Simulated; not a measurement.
Species: Rn V. Configuration: [Xe] 4f14 5d9.75 6s2 6p2.25 (fractional occupations, a model configuration). All-electron calculation, scalar-relativistic Kohn-Sham, BLYP, spin-unpolarised, spherical densities, finite nucleus; Fermi nuclear charge, rms radius 5.6915 fm. Program: a radial shooting solver on a logarithmic mesh with Libxc functionals.

Radial electron density D(r) = 4 pi r^2 rho(r):

r (bohr)   D(r) (e/bohr)
0.0006751          8.938
0.0009077          13.64
0.00122            20.52
0.001641           30.25
0.002206           43.47
0.002966           60.37
0.003987           80.09
0.005361           100.1
0.007208           115.7
0.00969            121.8
0.01303            116.8
0.01752            108.4
0.02355            112.7
0.03166            138.2
0.04257            163.7
0.05723            155.9
0.07695            131.5
0.1035             142.8
0.1391             154.7
0.187              111.1
0.2514             93.74
0.338              108.1
0.4545             71.14
0.611              36.63
0.8215             28.85
1.104              17.52
1.485              7.931
1.996              3.553
2.684              1.098
3.609             0.1509
4.852           0.006394

D(r) has 4 maxima, at r = 0.00977, 0.0465, 0.129, 0.327 bohr, and minima at 0.0191, 0.0827, 0.232 bohr, inside which lie 1.85, 10.95, 30.07 electrons.

Time and hardware: the calculation behind this took 0.2 s on one thread (processor not recorded).
